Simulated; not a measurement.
The numbers below are computed, except where a source is named.
The einsteinium ion Es11+, 88 electrons, occupied as [Hg] 5f6 6p2 (the NIST ground configuration). Code: a radial shooting solver on a logarithmic mesh with Libxc functionals. Model: scalar-relativistic Kohn-Sham, PBEsol, spin-polarised, spherical densities, finite nucleus; open shells are filled with parallel spins first (spin-orbit coupling, left out, can overturn this in heavy ions); Fermi nuclear charge, rms radius 5.85 fm (estimated from 0.836 A^(1/3) + 0.57 fm).

Unscreened Slater integrals over Kohn-Sham orbitals (cm^-1). They are taken over the spin-up orbitals.

F0(5f,5f): 214510
F2(5f,5f): 110980
F4(5f,5f): 74232
F6(5f,5f): 55191
F0(5f,6p): 168810
F2(5f,6p): 74923
G2(5f,6p): 39894
G4(5f,6p): 31898
F0(5f,6s): 186430
G3(5f,6s): 52868
F0(5f,5d): 235710
F2(5f,5d): 119210
F4(5f,5d): 79266
G1(5f,5d): 146400
G3(5f,5d): 91881
G5(5f,5d): 66151
F0(6p,6p): 148660
F2(6p,6p): 82269
F0(6p,6s): 158100
G1(6p,6s): 100370
F0(6p,5d): 177040
F2(6p,5d): 65536
G1(6p,5d): 19157
G3(6p,5d): 19058
F0(6s,6s): 170960
F0(6s,5d): 197950
G2(6s,5d): 35258
F0(5d,5d): 265920
F2(5d,5d): 141160
F4(5d,5d): 96692

Derived for the open shells (J is the average intra-shell exchange parameter used in DFT+U). 5f: F4/F2 = 0.669, F6/F2 = 0.497, J = (286 F2 + 195 F4 + 250 F6)/6435 = 9326 cm^-1. 6p: J = F2/5 = 16450 cm^-1.

Cost: the run behind this took 0.29 s (wall time) on one thread (processor not recorded).
